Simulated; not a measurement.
Coupled-cluster diagnostics for BC3.

Geometry of the doublet (PBE-D4/def2-TZVP):

```
atom    x (Å)    y (Å)    z (Å)
  B1  -0.8331  -0.2593   1.5085
  C2   0.6296  -0.5229  -0.9644
  C3   0.3219   0.8296  -0.7486
  C4  -0.1184  -0.0473   0.2045
```

Correlated methods freeze 4 core orbitals. In CCSD on the charge 0 doublet the largest single amplitude is 0.24, so its Hartree–Fock determinant may place the open shell otherwise than the density functionals do. Another isomer (quartet) lies 1.32 eV lower at PBE0-D4/def2-TZVP; other spin states weren't run for this one.

Task: Estimate the CCSD(T) correlation energy, the shares of MP2 and (T), T1 and the reference's ⟨S²⟩ for: charge 0, doublet, own geometry in def2-TZVPP; and the rough time on 4 threads of Arm Neoverse V1 on a shared host.

Result: 
| state | basis | correlation (eV) | MP2 share (%) | (T) share (%) | T1 | ⟨S²⟩ (pure) | wall time | remarks |
| --- | --- | --- | --- | --- | --- | --- | --- | --- |
| charge 0, doublet, own geometry | def2-TZVPP | -13.852 | 87.0 | 6.1 | 0.084 | 1.36 (0.75) | 18 s | large T1 (0.084), spin-contaminated (⟨S²⟩ 1.36) |
Customary marks for T1 are 0.02 (closed shells), 0.045 (open shells) and about 0.05 (3d metals). T1 exceeds 0.02 in 1 of 1 rows and 0.045 in 1; the higher it lies, the less the single-reference result can be trusted.
